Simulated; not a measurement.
All-electron atom: No76+ in [Ar] 3d8.

All-electron calculation, Dirac Kohn-Sham, BLYP, spin-unpolarised, spherical densities, finite nucleus; open shells fill j = l - 1/2 first; Fermi nuclear charge, rms radius 5.9 fm (estimated from 0.836 A^(1/3) + 0.57 fm). Program: a radial shooting solver on a logarithmic mesh with Libxc functionals.

Energy parts (eV):
total: -833623.73
kinetic: 1128743.81
electron-nucleus: -2056417.79
Hartree: 103836.62
exchange-correlation: -9786.37

Orbitals (lengths in bohr, moments of r in powers of bohr):
| orbital | occ. | eigenvalue (eV) | <r^4> |
|---|---|---|---|
| 1s1/2 | 2 | -155318.6 | 1.107e-07 |
| 2s1/2 | 2 | -34768.69 | 0.00001394 |
| 2p1/2 | 2 | -33925.33 | 7.630e-06 |
| 2p3/2 | 4 | -27386.98 | 0.00001749 |
| 3s1/2 | 2 | -12856.20 | 0.0004468 |
| 3p1/2 | 2 | -12486.46 | 0.0003645 |
| 3p3/2 | 4 | -10837.41 | 0.0006370 |
| 3d3/2 | 4 | -10297.54 | 0.0003759 |
| 3d5/2 | 4 | -9975.545 | 0.0004370 |

The highest occupied level is 3d5/2 at -9975.5 eV. The density falls to 0.001 e/bohr^3 at r = 0.45 bohr. For comparison, the ionisation energy in NIST's Atomic Spectra Database is 10060 eV (theoretical). In exact Kohn-Sham theory the highest level is minus the ionisation energy, but local and semilocal functionals leave it too shallow, through self-interaction and a potential that decays too fast; potentials with the right tail come closer. Summed over all electrons, <r^2> = 0.2918 bohr^2, which gives a Langevin (diamagnetic) susceptibility term of -0.231 x 10^-6 cm^3/mol. The electron density at the nucleus is 1.432e+07 e/bohr^3.

Beside tabulated values, note that spin-unpolarised runs miss the spin-polarisation part of the exchange energy of open shells.

Timing: the run behind this needed 0.07 s (wall time) on one thread (processor not recorded).
